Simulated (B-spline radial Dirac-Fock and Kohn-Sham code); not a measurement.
## Photoelectron lines of Rn⁵⁺ at 79 eV

System: Rn⁵⁺ in the configuration [Xe] 4f14 5d10 6s2 6p1.

These are calculated numbers from a radial finite-basis atomic code; the model is a relativistic central-field model (Hartree-Slater potential of the initial state, Latter tail, multipole expansion of the photon field, Dirac-Fock thresholds). The asymmetry parameter β is from the dipole term alone. Kinetic energies are from the vacuum level. Open shells are spread statistically over j, without multiplet splitting.

```
subshell  electrons  binding (eV)  kinetic (eV)  σ (kb)     β
      6s          2         77.03          1.97    67.9  0.13
   6p1/2       0.33         64.17         14.83    65.8  1.60
   6p3/2       0.67         58.54         20.46       ?     ?
```

Q: What are σ and β for 6p3/2?

A: σ = 72.3 kb, the largest of all subshells and 35 % of the total, and β = 0.69.

At such low photon energies correlation between channels can change these cross sections by tens of per cent.
